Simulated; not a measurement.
Ionisation ladder of potassium, from K9+ to K12+. Each ion is in the ground configuration listed by NIST, and IE = E(next ion) - E(this ion). Method: non-relativistic Kohn-Sham, BLYP, spin-polarised, spherical densities, point nucleus; open shells are filled with parallel spins first; computed with a radial shooting solver on a logarithmic mesh with Libxc functionals.

species  configuration  E (hartree)  IE, Delta-SCF (eV)  -e(HOMO) (eV)     HOMO  <r> HOMO (bohr)  IE, NIST (eV)       kind  error (eV)
K9+               [Ne]   -571.55700              504.09         473.82       2p            0.344          503.7  semi-emp.        +0.4
K10+      [He] 2s2 2p5   -553.03200              565.70         534.65  2p down            0.335            566  semi-emp.        +0.1
K11+      [He] 2s2 2p4   -532.24273              628.33         596.94  2p down            0.327            631  semi-emp.        -2.8
K12+      [He] 2s2 2p3   -509.15189              716.68         681.81    2p up            0.315          714.7  semi-emp.        +2.0

Reference values: NIST Atomic Spectra Database (exp. = measured, semi-emp. = semi-empirical, theory = theoretical value adopted there). Errors are taken from the NIST values before rounding. The ionisation energy per charge of the ion left behind rises most, in proportion, at K12+ ([He] 2s2 2p3), from 52.361 to 55.129 eV. Against the entries that are not theoretical the mean signed error is 0.0 % and the largest -0.4 %. Open shells are spherical and high-spin; term and fine-structure splittings are not resolved.

Time and hardware: 5 timed runs behind this took 0.09 to 5.2 s of wall time each (median 0.1 s), on one thread (processor not recorded).
